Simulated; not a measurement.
Consider the ligand exchange at a Y–C bond: `[CH3][Y]([NH2])[F]` + NH₃ → `[NH2][Y]([NH2])[F]` + CH₄.

Calculated with an electronic-structure code (gas phase, PBE0-D4/def2-TZVP geometries, no zero-point term in ΔE). CCSD(T)/CBS adds triple-zeta CCSD(T) − MP2 to the extrapolated MP2 energy (def2 sets, frozen cores). This one scheme is used for every species. Functionals use def2-TZVPP. Elements past krypton have def2 core potentials. For Y outer-core shells are correlated without core-valence functions, which leaves a few kJ/mol of doubt a bond. Each species was taken in one conformer, which may not be the lowest.

`[CH3][Y]([NH2])[F]`:

Z-matrix (Å, degrees):
```
C
Y 1 2.370
H 1 1.099 2 113.0
H 1 1.099 2 112.8 3 119.2
H 1 1.099 2 112.9 3 -120.5
N 2 2.135 1 117.6 3 122.9
F 2 2.006 1 120.8 3 -57.3
H 2 2.846 1 100.7 3 122.8
H 6 1.013 2 128.4 1 179.9
```

NH₃:

Cartesian coordinates in Å:
```
N -0.271 0.060 -0.049
H -0.163 -0.815 0.450
H 0.257 -0.021 -0.909
H 0.177 0.777 0.508
```

`[NH2][Y]([NH2])[F]`:

Z-matrix (Å, degrees):
```
Y
N 1 2.145
F 1 2.012 2 120.9
N 1 2.145 2 118.1 3 179.8
H 1 2.868 2 16.5 3 179.9
H 1 2.868 2 101.7 3 179.8
H 2 1.013 1 127.5 3 0.0
H 4 1.013 1 127.4 2 -179.8
```

CH₄:

Cartesian coordinates in Å:
```
C 0.000 0.000 0.000
H -0.257 -0.189 -1.042
H 0.682 -0.773 0.352
H -0.906 -0.012 0.605
H 0.481 0.974 0.085
```

```tsv
level	ΔE (kJ/mol)
B97M-V	-126.9
ωB97X-V	-126.6
PBE-QIDH	-125.8
BLYP	-131.4
```

(1) What does CCSD(T)/CBS give? (An estimate is asked.)

Largest T1 diagnostic among the species: 0.013.

## Answers

(1) Computed: -125.0 kJ/mol. The listed levels differ from it by -1.9, -1.6, -0.8, -6.4 kJ/mol.

Leaving LDA and LC-ωPBE aside and taking each functional with its dispersion term where it has one, the values, not all of them listed here, spread over 8.1 kJ/mol, from BLYP-D4 to HSE06-D4. At CCSD(T), def2-SVP lies −18.2 kJ/mol from the extrapolated value and def2-TZVPP −0.5 kJ/mol.

CCSD(T)/CBS has its own doubt, a few kJ/mol and more with outer-core shells, so smaller differences from it don't rank the levels.

Wall times of runs on species here (4 to 9 atoms): BLYP-D4/def2-TZVPP single point (4 runs), 0.25 to 1.9 s each; LC-wPBE/def2-TZVPP single point (3 runs), 0.75 to 2.3 s each; CCSD(T)/def2-SVP single point (4 runs), 0.2 to 5.5 s each; wB97X-V/def2-TZVPP single point (4 runs), 0.75 to 7.5 s each; PBE0-D4/def2-TZVP relaxation (4 runs), 0.85 to 45 s each; CCSD(T)/def2-TZVPP single point (4 runs), 0.55 s to 1.8 min each. They ran on 2 to 4 threads of AMD EPYC 7R13 or Arm Neoverse V1 (where recorded). Some hosts were shared, so the times are rough. The program was a development build.
